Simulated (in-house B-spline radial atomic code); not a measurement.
**BP86 excitations of Ac3+**

Method: BP86. Computed with a B-spline radial code for spherical atoms: linear response of the closed shell [Xe] 4f14 5d10 6s2 6p6 with the functional's adiabatic kernel; scalar-relativistic (spin-free one-electron X2C), finite nucleus, no spin-orbit coupling, no double excitations, S, P, D and F terms only; shells from n = 4 respond. Only terms of natural parity with L up to 3 were computed.

Spin-orbit coupling is strong here, so these LS terms don't match observed levels.

Command:
```bash
python run_td.py task.json out
```
Settings (radii: box in bohr, nucleus in fm):
```
Z                        89
electrons                86
configuration            [Xe] 4f14 5d10 6s2 6p6
hamiltonian              x2c
method                   b88,p86
box_radius               23.08
rms_radius               5.66974
intervals                71
```

Cost of the run: 3.9 s on 1 thread of Intel(R) Xeon(R) Platinum 8488C (Sapphire Rapids), with other jobs on the host.

The lowest states, in the order of their Tamm-Dancoff energies; the method's threshold (minus the highest occupied level) is 41.45 eV. Labels give the largest channel, * marks a mixed state, and oscillator strengths are full-response dipole values. Semilocal kernels can invert the small singlet-triplet splittings of Rydberg terms. Energies in eV:

```tsv
state	full response	Tamm-Dancoff	oscillator strength
6p → 6d 3P	19.281	19.340	-
6p → 5f 3D	19.329	19.385	-
6p → 6d 3F	19.562	19.624	-
6p → 6d 1F	20.724	20.745	-
6p → 7s 3P	21.118	21.124	-
6p → 7s 1P	?	?	?
6p → 5f 1D	22.446	22.646	-
6p → 6d 1P	24.084	24.674	5.76
6p → 7p 3S	26.106	26.121	-
6p → 7p 3D	?	?	-
```

Question: Where does 6p → 7p 3D lie?

Answer: At 26.358 eV in full response, 26.365 eV in Tamm-Dancoff.

Question: Where does 6p → 7s 1P lie?

Answer: At 21.376 eV in full response, 21.397 eV in Tamm-Dancoff, oscillator strength 0.361.

Question: How large is the singlet-triplet splitting of 6p → 6d (F terms) in Tamm-Dancoff?

Answer: 1.12 eV, from the unrounded values.

Question: What polarisabilities and dispersion coefficient does the method give?

Answer: Dipole 9.98 bohr³, quadrupole 42.12 bohr⁵, C6 79.23 hartree·bohr⁶ for two such species.
